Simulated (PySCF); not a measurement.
Ga(F)(Cl)2(SH2) (Cl2FGaH2S), SMILES S.[F][Ga]([Cl])[Cl] (of its parts, which are bonded in the computed structure), neutral, multiplicity 1.

Geometry: B3LYP-D3(BJ)/def2-SVP. A frequency run showed that this geometry is not a minimum. The structure was generated by enumeration; whether it is a known compound was not checked.

Two levels are set side by side: TDA-PBE/def2-SVPD (PySCF) and TDA-LC-ωPBE/def2-SVPD (PySCF). Vertical, same geometry. The lowest singlet is HOMO→LUMO 98 % with PBE and HOMO−1→LUMO+2 47 %, HOMO−4→LUMO+2 23 %, HOMO→LUMO 11 % with the other functional; states are paired by order. Differences are taken from unrounded values.

| quantity | TDA-PBE |
|---|---|
| lowest singlet excitation (eV) | 5.49 |
| lowest triplet excitation (TDA) (eV) | 5.20 |
| first bright state (f over 0.05) (eV) | 5.77 |
| its oscillator strength | 0.07 |

Task: These are the TDA-PBE values. What does TDA-LC-ωPBE give? (The exact figures need the calculation; the answer reports its results.)

Result: 
```json
[
 {"quantity": "lowest singlet excitation (eV)", "TDA-LC-ωPBE": "7.21", "TDA-PBE minus TDA-LC-ωPBE": "-1.71"},
 {"quantity": "lowest triplet excitation (TDA) (eV)", "TDA-LC-ωPBE": "6.65", "TDA-PBE minus TDA-LC-ωPBE": "-1.45"},
 {"quantity": "first bright state (f over 0.05) (eV)", "TDA-LC-ωPBE": "7.49", "TDA-PBE minus TDA-LC-ωPBE": "-1.72"},
 {"quantity": "its oscillator strength", "TDA-LC-ωPBE": "0.21", "TDA-PBE minus TDA-LC-ωPBE": "-0.15"}
]
```

Functionals without exact exchange tend to place singlet excitations lower, as here. Differences between two approximate levels are no errors against the true value.

Rough cost on one machine, each run with all the roots and properties that it gave: TDA-LC-ωPBE against TDA-PBE about 4 times.
